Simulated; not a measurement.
`F[SiH2]I` + `C[SiH2]F` → `F[SiH2]C[SiH2]F` + HI at 600 K and 1 bar (formal exchange of groups at the Si–I bond).

Calculated with an electronic-structure code (gas phase, PBE0-D4/def2-TZVP geometries, no zero-point term in ΔE). CBS: MP2 limit from def2 TZ/QZ plus the TZ coupled-cluster correction, frozen cores. def2 core potentials past Kr. For I outer-core shells are correlated without core-valence functions, which leaves a few kJ/mol of doubt a bond. Each species was taken in one conformer, which may not be the lowest.

| species | CCSD(T)/CBS energy (Eh) | H − E (kJ/mol) | S (J/(mol·K)) |
| --- | --- | --- | --- |
| `F[SiH2]I` | -687.61044 | 90.1 | 351.4 |
| `C[SiH2]F` | -430.00374 | 191.3 | 351.0 |
| `F[SiH2]C[SiH2]F` | -819.54869 | 243.5 | 464.6 |
| HI | -298.03592 | 31.6 | 227.0 |

H − E and S are ideal-gas, rigid-rotor, harmonic terms from PBE0-D4/def2-TZVP, for one conformer and one mirror image of each species. 1 Eh = 2625.50 kJ/mol, R = 8.31446 J/(mol·K).

Q: By hand: ΔE, ΔH, ΔS and ΔG.

A: ΔE = (-819.54869) + (-298.03592) − (-687.61044) − (-430.00374) = 0.02957 Eh = 77.6 kJ/mol. Δ(H − E) = 243.5 + 31.6 − 90.1 − 191.3 = -6.3, so ΔH = 71.3 kJ/mol. ΔS = 464.6 + 227.0 − 351.4 − 351.0 = -10.8 J/(mol·K). ΔG = 71.3 − 600 × (-10.8)/1000 = 77.8 kJ/mol.

Q: By hand: the equilibrium constant, and the temperature at which ΔG would vanish if ΔH and ΔS stayed fixed.

A: log₁₀ K = −ΔG/(RT ln 10) = -6.8. ΔH and −TΔS have one sign here, so there is no such temperature.

The number of gas molecules stays the same, so ΔS is small and ΔH decides. A doubt of 5 kJ/mol in ΔE shifts log₁₀ K by 0.4 here. Other conformers and mirror images would add mixing entropy, several J/(mol·K) or more a flexible species. Modes under 60 cm⁻¹, often nearly free rotors, make the harmonic entropy too high. These are equilibria of isolated gas molecules and say nothing of rates. Largest T1 diagnostic: 0.011 (customary marks: 0.02 for closed shells, 0.045 for open ones).

ΔS is within the doubt of such terms, so its sign, and with it that verdict, could turn.

Wall-clock times of runs on species here (2 to 11 atoms): PBE0-D4/def2-TZVP relaxation (4 runs), 2 to 13 s each; PBE0-D4/def2-TZVP vibrational analysis (4 runs), 3.6 to 99 s each. They ran on 2 to 4 threads of AMD EPYC 7R13 or AMD EPYC 9B14 (where recorded). Some hosts were shared, so the times are rough. The program was a development build.
